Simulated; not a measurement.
**Nudged elastic band run: ClH$_{3}$O$_{2}$Si**

input.yaml

```yaml
crystal:
  periodic: [false, false, false]
  atoms:
    - { symbol: Si, position_ang: [0.218893, -0.111163, 0.4836] }
    - { symbol: H, position_ang: [-0.022852, 0.274043, 1.868746] }
    - { symbol: O, position_ang: [1.824571, -0.2308, 0.269267] }
    - { symbol: H, position_ang: [2.18204, -0.632376, -0.507657] }
    - { symbol: Cl, position_ang: [-0.589879, 1.36528, -0.729008] }
    - { symbol: O, position_ang: [-0.481001, -1.52366, 0.057574] }
    - { symbol: H, position_ang: [-1.364874, -1.562723, -0.271321] }
basis:
  gaussian: { orbitals: def2-SVP }
hamiltonian:
  xc: hf
neb:
  order_check: false
  images: 9
  f_tol: 0.05
  max_iterations: 60
  final_atoms:
    - { symbol: Si, position_ang: [-0.84791707, -0.21174365, 0.67261335] }
    - { symbol: H, position_ang: [1.7434488, 0.62291717, 0.93292454] }
    - { symbol: O, position_ang: [1.34575328, -0.2391214, 0.89151251] }
    - { symbol: H, position_ang: [1.65213254, -0.65107689, 0.08995285] }
    - { symbol: Cl, position_ang: [-0.59189234, 1.58441337, -0.48432792] }
    - { symbol: O, position_ang: [-0.5887418, -1.33241547, -0.54302208] }
    - { symbol: H, position_ang: [-0.94588541, -2.19437213, -0.38845227] }
  initial_path:
    images:
      - { positions_ang: [[0.218893, -0.111163, 0.4836], [-0.022852, 0.274043, 1.868746], [1.824571, -0.2308, 0.269267], [2.18204, -0.632376, -0.507657], [-0.589879, 1.36528, -0.729008], [-0.481001, -1.52366, 0.057574], [-1.364874, -1.562723, -0.271321]] }
      - { positions_ang: [[0.17455016, -0.08937029, 0.38682934], [0.14851611, 0.21976934, 1.78166153], [1.82337791, -0.18151453, 0.30849027], [2.17471471, -0.69245736, -0.33658644], [-0.67606957, 1.43767596, -0.72512083], [-0.54021368, -1.4948789, -0.06736525], [-1.33797764, -1.62062322, -0.17670763]] }
      - { positions_ang: [[0.13020732, -0.06757758, 0.29005869], [0.31988422, 0.16549568, 1.69457706], [1.82218482, -0.13222905, 0.34771354], [2.16738943, -0.75253871, -0.16551587], [-0.76226015, 1.51007192, -0.72123366], [-0.59942635, -1.46609781, -0.1923045], [-1.31108128, -1.67852345, -0.08209426]] }
      - { positions_ang: [[0.08586447, -0.04578487, 0.19328803], [0.49125233, 0.11122202, 1.60749258], [1.82099173, -0.08294358, 0.38693682], [2.16006414, -0.81262007, 0.00555469], [-0.84845072, 1.58246789, -0.7173465], [-0.65863903, -1.43731671, -0.31724375], [-1.28418493, -1.73642367, 0.01251912]] }
      - { positions_ang: [[0.04152163, -0.02399216, 0.09651738], [0.66262045, 0.05694835, 1.52040811], [1.81979863, -0.0336581, 0.42616009], [2.15273886, -0.87270142, 0.17662526], [-0.9346413, 1.65486385, -0.71345933], [-0.7178517, -1.40853562, -0.442183], [-1.25728857, -1.7943239, 0.10713249]] }
      - { positions_ang: [[-0.00282121, -0.00219946, -0.00025328], [0.83398856, 0.00267469, 1.43332364], [1.81860554, 0.01562737, 0.46538336], [2.14541357, -0.93278278, 0.34769582], [-1.02083187, 1.72725981, -0.70957216], [-0.77706438, -1.37975452, -0.56712225], [-1.23039221, -1.85222412, 0.20174586]] }
      - { positions_ang: [[-0.17184038, -0.04410829, 0.13432005], [1.01588061, 0.12672319, 1.33324382], [1.72403509, -0.03532238, 0.55060919], [2.04675736, -0.8764416, 0.29614723], [-0.93504397, 1.69869052, -0.66452331], [-0.73939986, -1.37028671, -0.56230221], [-1.17349085, -1.92065372, 0.08370623]] }
      - { positions_ang: [[-0.34085956, -0.08601713, 0.26889338], [1.19777266, 0.25077168, 1.233164], [1.62946464, -0.08627214, 0.63583502], [1.94810116, -0.82010042, 0.24459863], [-0.84925606, 1.67012124, -0.61947446], [-0.70173534, -1.3608189, -0.55748218], [-1.11658949, -1.98908332, -0.03433339]] }
      - { positions_ang: [[-0.50987873, -0.12792597, 0.4034667], [1.3796647, 0.37482018, 1.13308418], [1.53489418, -0.13722189, 0.72106085], [1.84944495, -0.76375925, 0.19305004], [-0.76346815, 1.64155195, -0.57442561], [-0.66407083, -1.35135109, -0.55266215], [-1.05968813, -2.05751293, -0.15237302]] }
      - { positions_ang: [[-0.6788979, -0.16983481, 0.53804003], [1.56155675, 0.49886867, 1.03300436], [1.44032373, -0.18817165, 0.80628668], [1.75078874, -0.70741807, 0.14150145], [-0.67768025, 1.61298266, -0.52937676], [-0.62640631, -1.34188328, -0.54784211], [-1.00278677, -2.12594253, -0.27041264]] }
      - { positions_ang: [[-0.84791707, -0.21174365, 0.67261335], [1.7434488, 0.62291717, 0.93292454], [1.34575328, -0.2391214, 0.89151251], [1.65213254, -0.65107689, 0.08995285], [-0.59189234, 1.58441337, -0.48432792], [-0.5887418, -1.33241547, -0.54302208], [-0.94588541, -2.19437213, -0.38845227]] }
```

Launched with:

```bash
$ dft run input.yaml --threads 1 --pin off --max-ram 2048MiB --backend cpu --events-out ev --progress --plain --runs-dir out
```

Output, in part (warnings, iteration lines, the closing report on the highest movable image, with atoms numbered from 0):

```
NEB end point (image 0): max|allowed force component| = 1.367e-2 eV/Å (the criterion of neb.relax_end_points is 1.000e-2)
NEB end point (image 10): max|allowed force component| = 1.445e-2 eV/Å (the criterion of neb.relax_end_points is 1.000e-2)
NEB iter   1: max|band force component| = 3.516e1 eV/Å  barrier→ = 9.2827 eV  barrier← = 7.0049 eV  Δτ_max = 0.2000 Å  (324 SCF iters)
NEB iter   2: max|band force component| = 3.903e0 eV/Å  barrier→ = 4.5612 eV  barrier← = 2.2834 eV  Δτ_max = 0.2000 Å  (248 SCF iters)
NEB iter   3: max|band force component| = 3.659e0 eV/Å  barrier→ = 3.9158 eV  barrier← = 1.6380 eV  Δτ_max = 0.1951 Å  (245 SCF iters)
NEB iter   4: max|band force component| = 2.211e0 eV/Å  barrier→ = 4.1498 eV  barrier← = 1.8720 eV  Δτ_max = 0.2000 Å  (250 SCF iters)
NEB iter   5: max|band force component| = 2.648e0 eV/Å  barrier→ = 4.2171 eV  barrier← = 1.9393 eV  Δτ_max = 0.0997 Å  (222 SCF iters)
NEB iter   6: max|band force component| = 1.489e0 eV/Å  barrier→ = 4.3187 eV  barrier← = 2.0409 eV  Δτ_max = 0.1010 Å  (218 SCF iters)
NEB iter   7: max|band force component| = 2.806e0 eV/Å  barrier→ = 4.0347 eV  barrier← = 1.7569 eV  CI = image 5  Δτ_max = 0.1543 Å  (218 SCF iters)
NEB iter   8: max|band force component| = 5.825e-1 eV/Å  barrier→ = 4.4795 eV  barrier← = 2.2017 eV  CI = image 5  Δτ_max = 0.0723 Å  (222 SCF iters)
NEB iter   9: max|band force component| = 3.184e-1 eV/Å  barrier→ = 4.4394 eV  barrier← = 2.1616 eV  CI = image 5  Δτ_max = 0.1978 Å  (206 SCF iters)
NEB iter  10: max|band force component| = 2.362e-1 eV/Å  barrier→ = 4.4313 eV  barrier← = 2.1535 eV  CI = image 5  Δτ_max = 0.1949 Å  (208 SCF iters)
NEB iter  11: max|band force component| = 3.176e0 eV/Å  barrier→ = 4.4321 eV  barrier← = 2.1543 eV  CI = image 5  Δτ_max = 0.1006 Å  (210 SCF iters)
NEB iter  12: max|band force component| = 4.477e-1 eV/Å  barrier→ = 4.4317 eV  barrier← = 2.1539 eV  CI = image 5  Δτ_max = 0.0929 Å  (212 SCF iters)
NEB iter  13: max|band force component| = 1.319e-1 eV/Å  barrier→ = 4.4309 eV  barrier← = 2.1531 eV  CI = image 5  Δτ_max = 0.0274 Å  (211 SCF iters)
NEB iter  14: max|band force component| = 6.024e-2 eV/Å  barrier→ = 4.4307 eV  barrier← = 2.1529 eV  CI = image 5  Δτ_max = 0.0776 Å  (206 SCF iters)
NEB iter  15: max|band force component| = 1.586e-1 eV/Å  barrier→ = 4.4306 eV  barrier← = 2.1528 eV  CI = image 5  Δτ_max = 0.0231 Å  (209 SCF iters)
NEB iter  16: max|band force component| = 3.022e-2 eV/Å  barrier→ = 4.4305 eV  barrier← = 2.1527 eV  CI = image 5  Δτ_max = 0.0000 Å  (463 SCF iters)
Total energy: -24477.66832996 eV, -899.5377195665 hartree
Atom 0 at    -0.249663     0.072855     0.389989 Å, force     0.001358    -0.004217    -0.004528 eV/Å
Atom 1 at     0.910780    -0.009085     1.513229 Å, force    -0.000736     0.001953    -0.002808 eV/Å
Atom 2 at     1.568396    -0.027171     0.420448 Å, force     0.000956    -0.001551     0.003920 eV/Å
Atom 3 at     2.009853    -0.821827     0.128890 Å, force     0.002190     0.001188     0.000299 eV/Å
Atom 4 at    -0.685462     1.637171    -0.894587 Å, force     0.000090     0.000440     0.001289 eV/Å
Atom 5 at    -0.702150    -1.279728    -0.436356 Å, force    -0.006356     0.003838     0.001198 eV/Å
Atom 6 at    -1.084857    -1.993613     0.049588 Å, force     0.002498    -0.001652     0.000630 eV/Å
Dipole moment:     0.175826    -0.687489     0.371063 e Å
```

The run converged. Neighbouring images differ by up to 2.3 eV, so the band resolves the path poorly. A vibrational analysis at the climbing image gives one clearly imaginary mode, 2049i cm⁻¹: a first-order saddle point. The orbitals stay closed-shell, which can raise the energy where a bond breaks towards radicals; this wasn't checked here.

Final band (atoms are numbered from 1 in the order of the input):

```csv
image,path coordinate (Å),energy (kcal/mol),Si1–H2 (Å),H2–O3 (Å)
0,0.00,0.0,1.46,2.50
1,0.50,0.7,1.46,2.54
2,0.99,2.0,1.47,2.56
3,1.49,9.8,1.46,2.32
4,1.99,50.2,1.48,1.81
5,2.49,102.2,1.62,1.28
6,3.00,66.1,2.09,0.96
7,3.51,55.6,2.64,0.95
8,4.02,54.3,2.91,0.95
9,4.54,52.8,2.82,0.95
10,5.05,52.5,2.73,0.95
```

Run time: 2.6 min on 1 thread of Arm Neoverse V1, with other jobs on the host, peak memory 0.12 GiB.
